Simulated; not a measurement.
Reaction (ligand exchange at a B–O bond): `COB(N)Br` + H₂S → `NB(S)Br` + CH₃OH

Program: an electronic-structure code. Geometries: PBE0-D4/def2-TZVP. ΔE: electronic, gas phase. CCSD(T)/CBS is the MP2 limit (def2-TZVPP, def2-QZVPP) plus CCSD(T) − MP2 in def2-TZVPP, frozen cores. This one scheme is used for every species. Functionals use def2-TZVPP. B3LYP here is the variant with VWN-RPA as its local correlation; programs differ in this. For Br outer-core shells are correlated without core-valence functions, which leaves a few kJ/mol of doubt a bond. Scalar relativity is left out up to krypton. One conformer a species, not always the lowest.

```csv
level,ΔE (kcal/mol)
B3LYP-D4,15.4
CCSD(T)/def2-TZVPP,15.1
SCS-MP2/def2-QZVPP,14.6
CCSD/CBS(def2),15.1
```

Problem. What does CCSD(T)/CBS give? (Estimate.)

Solution. The calculation gave: +14.5 kcal/mol. The listed levels differ from it by 0.9, 0.6, 0.1, 0.6 kcal/mol.

Largest T1 diagnostic among the species: 0.010.

In def2-TZVPP, CCSD(T) changes the Hartree–Fock value by −2.8 kcal/mol (the triples alone add −0.6 kcal/mol) and MP2 changes it by −3.9 kcal/mol.

CCSD(T)/CBS has its own doubt, a few kJ/mol and more with outer-core shells, so smaller differences from it don't rank the levels.

Wall-clock times of runs on species here (3 to 10 atoms): PBE0-D4/def2-TZVPP single point (4 runs), 0.25 to 4.9 s each on 2 threads; PBE0-D4/def2-TZVP relaxation (4 runs), 0.6 to 39 s each on 2 threads, plus one NVIDIA H100 GPU for one of the runs. The processor was AMD EPYC 7R13 (where recorded). Some hosts and some GPUs were shared, so the times are rough. The program was a development build.
